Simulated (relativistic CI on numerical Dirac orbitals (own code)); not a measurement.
Computed by Dirac-Coulomb-Breit CI, orbitals from a KLI potential per configuration, model QED (radiative potential, 1s self-energy scaled to tabulated hydrogen-like ionisation energies), unscaled Slater integrals (own radial code, finite nucleus).

The strongest absorption lines from the ground level of an ion, among the configurations computed and to levels below about 316 eV (vacuum wavelength in nm, gf): 4.1018 (0.052), 4.1627 (0.062), 4.7088 (0.61), 4.7988 (0.53), 4.8418 (0.64), 4.9214 (0.12), 5.0191 (0.09), 5.1799 (0.081).

Which ion is it?
A. Tl³⁹⁺
B. At⁴⁵⁺
C. Ir³⁵⁺
D. At⁴³⁺

D. At⁴³⁺ has 42 electrons and the ground level 4s²4p⁶4d⁶ ³F4; the strongest line goes to 4s²4p⁵4d⁷ ³D°3. The pattern of lines fixes the number of electrons, and along that sequence the line energies rise steadily with the charge (about as its square where n changes within one kind of shell, about linearly where n is kept but much faster in heavy ions where fine structure, which grows about as Z⁴, sets the gap, and irregularly where shells cross), which fixes Z. Configurations outside the model, such as inner-shell arrays, can give stronger lines. At this charge energies of transitions that change n are usually good to better than 1 %, and those within a shell (Δn = 0) to a few per cent.

LS names give the leading component of a level, which can be under half, so a name can repeat, a term be missing and a line seem to break the LS rules.

The run behind this took 1.3 s (wall time) on one thread (processor not recorded).
